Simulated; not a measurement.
Exchange energies: the exact (Fock) value of the Kohn-Sham orbitals and density-functional approximations, in hartree. Species: Sr [Kr] 5s2; Am [Rn] 5f7 7s2; Al3+ [Ne]; N5+ [He]; Rg [Rn] 5f14 6d10 7s1. Method: non-relativistic Kohn-Sham, PBE, spin-polarised, spherical densities, point nucleus; computed with a radial shooting solver on a logarithmic mesh with Libxc functionals. Every spin shell is full or empty, so the densities are truly spherical. Functionals are evaluated on that one density, not self-consistently.

| functional | Sr | Am | Al3+ | N5+ | Rg |
|---|---|---|---|---|---|
| exact | -101.876 | -454.764 | -17.4057 | -4.13997 | -586.915 |
| LDA | -96.347 | -438.79 | -15.904 | -3.5558 | -567.58 |
| PBEsol | -99.344 | -447.17 | -16.752 | -3.8861 | -577.55 |
| revPBE | -101.63 | -453.61 | -17.387 | -4.1250 | -585.22 |
| OPTX | -102.81 | -464.30 | -17.406 | -4.1225 | -600.07 |
| AM05 | -96.774 | -439.55 | -16.120 | -3.6889 | -568.41 |
| EV93 | -101.81 | -452.28 | -17.678 | -4.3072 | -583.31 |
| SCAN | -102.11 | -454.84 | -17.465 | -4.1455 | -586.58 |
| r2SCAN | -101.83 | -453.77 | -17.429 | -4.1455 | -585.33 |
| MS2 | -101.41 | -451.73 | -17.438 | -4.1475 | -582.77 |
| MVS | -101.90 | -454.95 | -17.387 | -4.1461 | -586.95 |

Cost: 5 timed runs behind this took 0.06 to 0.35 s of wall time each (median 0.18 s), on one thread (processor not recorded).
